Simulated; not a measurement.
An input meant for Li2I2⁺ (charge 1, doublet; atoms displaced at random, 0.03 Å in each coordinate).

```yaml
crystal:
  periodic: [false, false, false]
  atoms:
    - {symbol: Li, position_ang: [0.625027, -0.192673, 1.262397]}
    - {symbol: Li, position_ang: [-0.627111, 0.236569, -1.234296]}
    - {symbol: I, position_ang: [0.570613, 2.094234, 0.107697]}
    - {symbol: I, position_ang: [-0.508250, -2.105647, -0.122526]}
basis:
  gaussian: {orbitals: def2-SVPD, final_grid: {core_spheres: 1, valence_spheres: 1, degree: 5}}
total_charge: 1
magnetization: {spin_polarized: true, initial_magnetization: 1}
hamiltonian: {xc: {name: r2SCAN}}
scf: {omitted_lower_state_checks: [starts]}
output: {forces: true}
```

```sh
$ dft run in.yaml --threads 4 --pin off --events-out ev --progress --plain --max-ram 3916MiB
```

Shortened log:

```
Functional definition: r2SCAN
1060 factors; their error is unknown
mean field evaluation 1: about -16612.2487 eV, gradient 1.6e1 eV
mean field evaluation 2: about -16611.0748 eV, gradient 1.8e1 eV
mean field evaluation 4: about -16613.9238 eV, gradient 1.4e0 eV
mean field evaluation 8: about -16613.9545 eV, gradient 3.3e-2 eV
mean field evaluation 16: about -16667.4522 eV, gradient 6.3e-1 eV
mean field evaluation 32: about -16667.4578 eV, gradient 1.5e-3 eV
mean field -16667.45784271 eV, -612.5177781107 hartree, gradient 3.2e-5 eV, S^2 0.751412; 0 other end points of the search recorded, 0 dependent functions left out
reference -16667.45793377 eV, -612.5177814573 hartree; 28, 27 occupied and 66, 67 virtual orbitals, 1060 factors
Total energy: -16667.45793377 eV, -612.5177814573 hartree
Atom 0 at     0.625027    -0.192673     1.262397 Å, force     0.174689    -0.276488     0.437656 eV/Å
Atom 1 at    -0.627111     0.236569    -1.234296 Å, force    -0.224105     0.064461    -0.443835 eV/Å
Atom 2 at     0.570613     2.094234     0.107697 Å, force     0.021120     0.202970    -0.048934 eV/Å
Atom 3 at    -0.508250    -2.105647    -0.122526 Å, force     0.028295     0.009057     0.055114 eV/Å
Dipole moment:    -0.042425    -0.003171     0.021063 e Å
Checks for a lower state left out: starts
```

In this input the integration grid is far too coarse. The calculation finished and met its thresholds. The result belongs to that input, not to the species as meant.

In the def2 sets I takes a core potential; there is no spin–orbit coupling.

Cost: the calculation behind this (4 atoms in its input) took 1.7 s (wall time) on 4 threads of Arm Neoverse V2. The host was shared, and the program was a development build.
